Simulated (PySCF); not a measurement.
# Nonlinear optical response: SMILES CSc1ccc(B(F)F)n1C, C6H8BF2NS

Geometry (Å), atoms numbered from 1 in this order:
```xyz
19

C     3.236    0.298   -0.739
S     1.917   -0.926   -0.688
C     0.568    0.097   -0.247
C     0.445    1.487   -0.218
C    -0.865    1.758    0.205
C    -1.525    0.549    0.424
B    -2.964    0.378    0.886
F    -3.552   -0.805    1.052
F    -3.710    1.442    1.155
N    -0.610   -0.459    0.143
C    -0.857   -1.880    0.206
H     3.073    1.026   -1.546
H     3.329    0.816    0.226
H     4.159   -0.260   -0.944
H     1.218    2.207   -0.475
H    -1.313    2.740    0.346
H    -1.167   -2.278   -0.773
H     0.061   -2.396    0.522
H    -1.649   -2.083    0.934
```

Method: quadratic response CAM-B3LYP/aug-cc-pVDZ first hyperpolarisability, Taylor convention, gas phase in PySCF. Geometry: PBE0-D3(BJ)/def2-SVP.

(1) What is the first hyperpolarisability, and how does it disperse?

(2) Which lowest excitations, dipole and polarisabilities go with it?

Answers

(1) In au, Taylor convention; the vector part is βᵢ = ⅓ Σⱼ (βᵢⱼⱼ + βⱼᵢⱼ + βⱼⱼᵢ); β∥ is 3/5 of the vector part along the dipole, the dipole points from − to +:
| process | λ (nm) | β vector norm | β∥ | β HRS | depolarisation ratio |
| --- | --- | --- | --- | --- | --- |
| static β(0;0,0) | ∞ | 547.0 | 325.1 | 257.6 | 3.55 |
| second harmonic β(−2ω;ω,ω) | 1907 | 622.1 | 369.8 | 289.5 | 3.66 |
| Pockels β(−ω;ω,0) | 1907 | 570.6 | 339.2 | – | – |
| second harmonic β(−2ω;ω,ω) | 1064 | 847.0 | 503.5 | 384.6 | 3.92 |
| Pockels β(−ω;ω,0) | 1064 | 627.9 | 373.2 | – | – |

(2) S1 4.83 eV (f = 0.413); S2 4.98 eV (f = 0.005); S3 5.29 eV (f = 0.019); dipole 3.47 D; isotropic α 118.3 au static, 118.8 au at 1907 nm, 120.1 au at 1064 nm, 120.5 au at 953.5 nm, 126.4 au at 532 nm.

The PySCF run behind this (19 atoms in its input) took 1.9 min on one thread of AMD EPYC 7R43, with a peak memory of 1.5 GiB. The host was shared with other jobs.
